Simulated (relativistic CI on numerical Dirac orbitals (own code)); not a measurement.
# Inner-shell lines of Lv LXXXII

Method of calculation: Dirac-Coulomb-Breit CI, separate exchange-only KLI orbitals for each configuration, model QED (radiative potential, 1s self-energy scaled to tabulated hydrogen-like ionisation energies up to Z = 110 and extrapolated), unscaled Slater integrals (own radial code, finite nucleus).

Configuration list (outside the closed core [Ar]): 3d¹⁰4s²4p⁵, 3d⁹4s²4p⁶, 3d⁹4s²4p⁵4f, 3d⁹4s²4p⁵5p, 3d⁹4s4p⁶4f, 3d⁹4s4p⁶5p, 3d¹⁰4s4p⁶. Levels of other configurations are missing.

The table holds the strongest lines. The upper levels have an inner-shell vacancy. Auger decay, open to those above the ionisation limit, is not computed, and radiative decays to configurations outside the model are missing too. Absolute energies can be off by a few tenths of a per cent, so close lines can change order. LS names give the leading component, which can be well under half, for lower levels too. Brackets number the levels in order of energy.

```
E (eV)                    Upper                  Lower   A (s⁻¹)  gA (s⁻¹)
4722.6      3d⁹4s²4p⁶ ²D3/2 [5]  3d¹⁰4s²4p⁵ ²P°1/2 [2]  7.37e+13  2.95e+14
5338.0      3d⁹4s²4p⁶ ²D5/2 [4]  3d¹⁰4s²4p⁵ ²P°3/2 [1]  4.62e+13  2.77e+14
6200.3    3d⁹4s²4p⁵4f ⁴D5/2 [8]  3d¹⁰4s²4p⁵ ²P°3/2 [1]  1.07e+13  6.42e+13
6206.7   3d⁹4s²4p⁵4f ⁴P1/2 [13]  3d¹⁰4s²4p⁵ ²P°3/2 [1]  4.22e+13  8.43e+13
6209.6   3d⁹4s²4p⁵4f ⁴D3/2 [81]  3d¹⁰4s²4p⁵ ²P°1/2 [2]  1.61e+13  6.43e+13
6212.7  3d⁹4s4p⁶4f ²P°1/2 [115]    3d¹⁰4s4p⁶ ²S1/2 [3]  3.56e+13  7.12e+13
6322.1   3d⁹4s²4p⁵4f ²D5/2 [46]  3d¹⁰4s²4p⁵ ²P°3/2 [1]  2.44e+15  1.46e+16
6324.3   3d⁹4s²4p⁵4f ²S1/2 [47]  3d¹⁰4s²4p⁵ ²P°3/2 [1]  2.47e+15  4.94e+15
6326.3   3d⁹4s²4p⁵4f ²P3/2 [48]  3d¹⁰4s²4p⁵ ²P°3/2 [1]  2.47e+15  9.87e+15
6328.9  3d⁹4s4p⁶4f ²P°3/2 [132]    3d¹⁰4s4p⁶ ²S1/2 [3]  2.47e+15  9.88e+15
6329.2  3d⁹4s²4p⁵4f ²P1/2 [101]  3d¹⁰4s²4p⁵ ²P°1/2 [2]  2.52e+15  5.04e+15
6330.6  3d⁹4s4p⁶4f ²P°1/2 [133]    3d¹⁰4s4p⁶ ²S1/2 [3]  2.44e+15  4.88e+15
6331.0  3d⁹4s²4p⁵4f ²D3/2 [102]  3d¹⁰4s²4p⁵ ²P°1/2 [2]  2.46e+15  9.83e+15
6789.6   3d⁹4s²4p⁵4f ²S1/2 [61]  3d¹⁰4s²4p⁵ ²P°3/2 [1]  2.58e+15  5.16e+15
6794.1   3d⁹4s²4p⁵4f ²D5/2 [62]  3d¹⁰4s²4p⁵ ²P°3/2 [1]  2.57e+15  1.54e+16
6795.7   3d⁹4s²4p⁵4f ²P3/2 [63]  3d¹⁰4s²4p⁵ ²P°3/2 [1]  2.57e+15  1.03e+16
6798.4  3d⁹4s4p⁶4f ²P°1/2 [178]    3d¹⁰4s4p⁶ ²S1/2 [3]  2.63e+15  5.26e+15
6800.4  3d⁹4s4p⁶4f ²P°3/2 [179]    3d¹⁰4s4p⁶ ²S1/2 [3]  2.53e+15  1.01e+16
6800.9  3d⁹4s²4p⁵4f ²D3/2 [140]  3d¹⁰4s²4p⁵ ²P°1/2 [2]  2.60e+15  1.04e+16
6807.8  3d⁹4s²4p⁵4f ²P1/2 [141]  3d¹⁰4s²4p⁵ ²P°1/2 [2]  2.66e+15  5.32e+15
6826.7   3d⁹4s²4p⁵4f ²P1/2 [71]  3d¹⁰4s²4p⁵ ²P°3/2 [1]  7.31e+13  1.46e+14
6830.1  3d⁹4s4p⁶4f ²P°3/2 [182]    3d¹⁰4s4p⁶ ²S1/2 [3]  8.58e+13  3.43e+14
6834.7   3d⁹4s²4p⁵4f ²D3/2 [76]  3d¹⁰4s²4p⁵ ²P°3/2 [1]  3.87e+13  1.55e+14
8091.2  3d⁹4s²4p⁵5p ²D5/2 [156]  3d¹⁰4s²4p⁵ ²P°3/2 [1]  2.05e+13  1.23e+14
8092.0  3d⁹4s²4p⁵5p ²P3/2 [157]  3d¹⁰4s²4p⁵ ²P°3/2 [1]  2.23e+13  8.90e+13
8099.5  3d⁹4s²4p⁵5p ⁴D3/2 [162]  3d¹⁰4s²4p⁵ ²P°3/2 [1]  1.90e+13  7.59e+13
8104.2  3d⁹4s4p⁶5p ²P°3/2 [223]    3d¹⁰4s4p⁶ ²S1/2 [3]  2.06e+13  8.24e+13
8106.3  3d⁹4s²4p⁵5p ²D3/2 [168]  3d¹⁰4s²4p⁵ ²P°3/2 [1]  1.95e+13  7.80e+13
8106.3  3d⁹4s²4p⁵5p ²D5/2 [169]  3d¹⁰4s²4p⁵ ²P°3/2 [1]  3.59e+13  2.16e+14
8107.3  3d⁹4s²4p⁵5p ²D3/2 [213]  3d¹⁰4s²4p⁵ ²P°1/2 [2]  2.08e+13  8.33e+13
8111.0  3d⁹4s²4p⁵5p ⁴D1/2 [170]  3d¹⁰4s²4p⁵ ²P°3/2 [1]  3.06e+13  6.13e+13
8116.0  3d⁹4s4p⁶5p ²P°1/2 [230]    3d¹⁰4s4p⁶ ²S1/2 [3]  4.02e+13  8.04e+13
8117.3  3d⁹4s4p⁶5p ²P°3/2 [231]    3d¹⁰4s4p⁶ ²S1/2 [3]  3.93e+13  1.57e+14
8117.6  3d⁹4s²4p⁵5p ²D3/2 [217]  3d¹⁰4s²4p⁵ ²P°1/2 [2]  3.21e+13  1.28e+14
8122.3  3d⁹4s²4p⁵5p ²P1/2 [218]  3d¹⁰4s²4p⁵ ²P°1/2 [2]  3.93e+13  7.86e+13
```

Timing: the run behind this took 1.1 s of wall time on one thread (processor not recorded).
